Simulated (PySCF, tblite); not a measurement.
Isomers of C2H11FN2Si2, one GFN2-xTB conformer each. Single-point energies are computed at PBE0/pcSseg-1 (PySCF, gas phase, no added dispersion term), electronic only.

Problem. Rank them by PBE0/pcSseg-1 energy, lowest first (kcal/mol).
A. `[CH3:1][NH:2][CH2:3][SiH2:4][NH:5][SiH2:6][F:7]` with C1–N2–C3–Si4 -69°, N2–C3–Si4–N5 -162°, C3–Si4–N5–Si6 -173°, Si4–N5–Si6–F7 -177°
B. `[NH2:1][Si@H:2]([F:3])[NH:4][CH2:5][CH2:6][SiH3:7]` with H–N1–Si2–F3 -42° and -179°, N1–Si2–N4–C5 179°, Si2–N4–C5–C6 -75°, N4–C5–C6–Si7 -58°

Solution. B (0.0), A (17.9).

GFN2-xTB itself gives, in the same order: 0.0, 1.9. Both levels put the same isomer lowest.

Problem. Which frontier levels, dipoles and rotational constants go with these structures?

Solution. 
| SMILES | HOMO (eV, PBE0/pcSseg-1) | LUMO (eV) | dipole (D) | A, B, C (MHz) |
| --- | --- | --- | --- | --- |
| N[Si@H](F)NCC[SiH3] | -7.20 | 0.86 | 1.95 | 2879, 894.9, 850.8 |
| CNC[SiH2]N[SiH2]F | -6.47 | 0.13 | 2.26 | 6879, 562.5, 536.2 |

Problem. What happens when harmonic zero-point energies from GFN2-xTB frequencies are added?

Solution. 
| SMILES | ZPE (kcal/mol) | electronic (kcal/mol) | with ZPE (kcal/mol) |
| --- | --- | --- | --- |
| N[Si@H](F)NCC[SiH3] | 83.2 | 0.0 | 0.0 |
| CNC[SiH2]N[SiH2]F | 82.8 | 17.9 | 17.6 |

The zero-point energies span 0.4 kcal/mol. The order is unchanged.

Wall time of the runs with 18 atoms in the input: PBE0/pcSseg-1 NMR shielding in PySCF (2 runs), 52 to 69 s each. They ran on one thread of Arm Neoverse N1. Each time covers all that its run computed. The hosts were shared with other jobs.
